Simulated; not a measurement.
All-electron atom: Mt I in [Rn] 5f14 6d7 7s2 (a chosen configuration; the ground configuration is not known). Calculated with a radial shooting solver on a logarithmic mesh with Libxc functionals: Dirac Kohn-Sham, exchange-only PBE, spin-unpolarised, spherical densities, point nucleus; open shells are shared between the two j in proportion to 2j + 1.

X-ray form factor f0, the Fourier transform of the density (f0(0) = 109):

sin(theta)/lambda (1/angstrom),f0 (electrons)
0.05,107.512
0.1,103.660
0.15,98.641
0.2,93.354
0.25,88.221
0.3,83.374
0.4,74.610
0.5,67.038
0.6,60.578
0.8,50.503
1,43.261
1.25,36.709
1.5,31.701
2,23.873

Cost: the run behind this took 0.28 s of wall time on one thread (processor not recorded).
